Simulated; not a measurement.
Calculation: the program with B3LYP/cc-pVTZ // PBE0-D3(BJ)/def2-TZVP.

Input:
```yaml
crystal:
  periodic: [false, false, false]
  atoms:
    - { symbol: N, position_ang: [0.813863, -0.146001, -0.428984] }
    - { symbol: C, position_ang: [-0.403221, 0.110221, -0.012464] }
    - { symbol: O, position_ang: [-0.990538, 1.194153, -0.09392] }
    - { symbol: H, position_ang: [1.605496, -0.41849, 0.166436] }
    - { symbol: H, position_ang: [-1.025599, -0.739884, 0.368931] }
basis:
  gaussian: { orbitals: cc-pVTZ }
hamiltonian:
  xc: b3lyp
total_charge: 1
magnetization:
  spin_polarized: true
  initial_magnetization: 2
```

Output:

```
WARN dft: RAYON_NUM_THREADS=2 ignored (pool sized by the plan → 2); use --threads N
Functional definition: B3LYP
626 factors; their error is unknown
mean field evaluation 1: about -4587.4628 eV, gradient 4.7e1 eV
mean field evaluation 2: about -4562.4445 eV, gradient 8.6e1 eV
mean field evaluation 4: about -4594.9404 eV, gradient 9.6e0 eV
mean field evaluation 8: about -4595.4357 eV, gradient 5.1e-1 eV
mean field evaluation 16: about -4595.4385 eV, gradient 5.0e-3 eV
mean field evaluation 32: about -4594.7963 eV, gradient 5.3e0 eV
mean field -4595.43854625 eV, -168.8792516746 hartree, gradient 2.5e-5 eV, S^2 2.013596; 2 other end points of the search recorded, 0 dependent functions left out
reference -4595.43870385 eV, -168.8792574663 hartree; 12, 10 occupied and 106, 108 virtual orbitals, 626 factors
Total energy: -4595.43870385 eV, -168.8792574663 hartree
```
